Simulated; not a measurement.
Reactions of CH6BBrOSi (`BO[SiH](C)Br`).

Computed with an electronic-structure code on PBE0-D4/def2-TZVP structures; ΔE is electronic, products minus reactants. CCSD(T)/CBS adds triple-zeta CCSD(T) − MP2 to the extrapolated MP2 energy (def2 sets, frozen cores). This one scheme is used for every species. Double bonds are as drawn, so ΔE can hold a change between cis and trans. Functionals use def2-TZVPP. Elements past krypton have def2 core potentials. For As, Br, Se, Sn outer-core shells are correlated without core-valence functions, which leaves a few kJ/mol of doubt a bond. Scalar relativity is left out up to krypton. Each species was taken in one conformer, which may not be the lowest.

| reaction | PBE-D4 (kJ/mol) | B2PLYP (kJ/mol) | CCSD/CBS(def2) (kJ/mol) | ωB97X-V (kJ/mol) | CCSD(T)/CBS(def2) (kJ/mol) |
| --- | --- | --- | --- | --- | --- |
| `BO[SiH](C)Br` + NH₃ → `BN` + `C[SiH](O)Br` | -16 | -11 | -6 | -10 | -7 |
| `BO[SiH](C)Br` + arsine → `B[AsH2]` + `C[SiH](O)Br` | 108 | 118 | 113 | 116 | 112 |
| `BO[SiH](C)Br` → `BOC` + `[SiH]Br` | 365 | 375 | 389 | 392 | 389 |
| `BO[SiH](C)Br` + `N[SiH](F)F` → `BN[SiH](F)F` + `C[SiH](O)Br` | -2 | 4 | 4 | 4 | 3 |
| `BO[SiH](C)Br` + `C/C=C\F` → `C[SiH2]Br` + `BO/C(F)=C/C` | 138 | 155 | 163 | 150 | 161 |
| `BO[SiH](C)Br` + `[SeH][SnH3]` → `BO[SiH2]Br` + `[CH3][SnH2][SeH]` | 30 | 25 | 22 | 30 | 22 |
| `BO[SiH](C)Br` + `CC(=O)Cl` → `C[SiH](Cl)Br` + `BOC(C)=O` | -7 | -7 | -13 | -16 | -10 |
| `BO[SiH](C)Br` + HBr → `BBr` + `C[SiH](O)Br` | 45 | 50 | 48 | 51 | 47 |
| `BO[SiH](C)Br` + `FC1CO1` → `C[SiH](F)Br` + `BOC1CO1` | -39 | -40 | -41 | -38 | -42 |
| `BO[SiH](C)Br` + `[CH2]1[NH][AlH]1` → `C[N]1[CH2][AlH]1` + `BO[SiH2]Br` | 73 | 72 | 78 | 74 | 78 |

Largest T1 diagnostic: 0.015, for `BOC(C)=O`.

Wall-clock times of runs on species here (2 to 12 atoms): PBE-D4/def2-TZVPP single point (26 runs), 0.35 to 3.2 s each; wB97X-V/def2-TZVPP single point (26 runs), 0.8 to 9.5 s each; PBE0-D4/def2-TZVP relaxation (26 runs), 1.4 to 41 s each; PBE0-D4/def2-TZVP vibrational analysis (23 runs), 3.5 s to 2.9 min each. They ran on 2 to 4 threads of various AMD EPYC, Arm Neoverse and Intel Xeon processors (where recorded). Some hosts were shared, so the times are rough. The program was a development build.
